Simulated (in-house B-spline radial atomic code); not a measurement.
Successive ionisation energies of seaborgium; each step leads to the configuration of the next row (after the last: [Xe] 4f14 5d3/2(4) 5d5/2(1)). Dirac energy differences include first-order Breit, QED and recoil terms. NIST's values go from ground level to ground level; the uncertainty of those that are theory runs from under 0.1 % in few-electron ions to several per cent in heavy many-electron ones. Computed with an all-electron radial atomic-structure program (B-spline basis): Dirac-Hartree-Fock, jj configuration that fills j = l - 1/2 first, finite nuclei.

For ions that NIST doesn't list, the configuration is carried over from the isoelectronic series.

A number in brackets counts the electrons of a j subshell.

| ion | configuration | ionisation energy (eV) | tabulated value (eV) | tabulated kind | computed minus tabulated (eV) | highest orbital | largest mean radius (bohr) |
| --- | --- | --- | --- | --- | --- | --- | --- |
| Sg18+ | [Xe] 4f14 5d10 5f5/2(6) 5f7/2(2) 6s2 | 387.4 | - | - | - | 5f7/2 | 0.9592 |
| Sg19+ | [Xe] 4f14 5d10 5f5/2(6) 5f7/2(1) 6s2 | 416.9 | - | - | - | 5f7/2 | 0.94867 |
| Sg20+ | [Xe] 4f14 5d10 5f5/2(6) 6s2 | 455.2 | - | - | - | 5f5/2 | 0.93844 |
| Sg21+ | [Xe] 4f14 5d10 5f5/2(5) 6s2 | 486.1 | - | - | - | 5f5/2 | 0.92833 |
| Sg22+ | [Xe] 4f14 5d10 5f5/2(4) 6s2 | 517.5 | - | - | - | 5f5/2 | 0.91851 |
| Sg23+ | [Xe] 4f14 5d10 5f5/2(3) 6s2 | 549.6 | - | - | - | 5f5/2 | 0.90897 |
| Sg24+ | [Xe] 4f14 5d10 5f5/2(2) 6s2 | 582.2 | - | - | - | 5f5/2 | 0.89969 |
| Sg25+ | [Xe] 4f14 5d10 5f5/2(1) 6s2 | 611.4 | - | - | - | 6s1/2 | 0.89067 |
| Sg26+ | [Xe] 4f14 5d10 5f5/2(1) 6s1 | 638.1 | - | - | - | 6s1/2 | 0.88396 |
| Sg27+ | [Xe] 4f14 5d10 5f5/2(1) | ? | - | - | - | ? | ? |
| Sg28+ | [Xe] 4f14 5d10 | ? | ? | tabulated theory | ? | ? | ? |
| Sg29+ | [Xe] 4f14 5d3/2(4) 5d5/2(5) | 921.8 | 921 | tabulated theory | 0.8 | 5d5/2 | 0.60598 |
| Sg30+ | [Xe] 4f14 5d3/2(4) 5d5/2(4) | ? | ? | tabulated theory | ? | ? | ? |
| Sg31+ | [Xe] 4f14 5d3/2(4) 5d5/2(3) | 996.7 | 998 | tabulated theory | -1.3 | 5d5/2 | 0.5977 |
| Sg32+ | [Xe] 4f14 5d3/2(4) 5d5/2(2) | 1034.7 | 1036 | tabulated theory | -1.3 | 5d5/2 | 0.59367 |

Q: Fill in the row of Sg27+.

A: ionisation energy (eV): 673.5; highest orbital: 5f5/2; largest mean radius (bohr): 0.65884.

Q: Fill in the row of Sg28+.

A: ionisation energy (eV): 885.0; tabulated value (eV): 885; computed minus tabulated (eV): 0.0; highest orbital: 5d5/2; largest mean radius (bohr): 0.61061.

Q: Fill in the row of Sg30+.

A: ionisation energy (eV): 959.1; tabulated value (eV): 958; computed minus tabulated (eV): 1.1; highest orbital: 5d5/2; largest mean radius (bohr): 0.6018.

Timing: 16 timed runs behind this needed 0.73 to 1.6 s of wall time each (median 1.1 s), on one thread (processor not recorded).
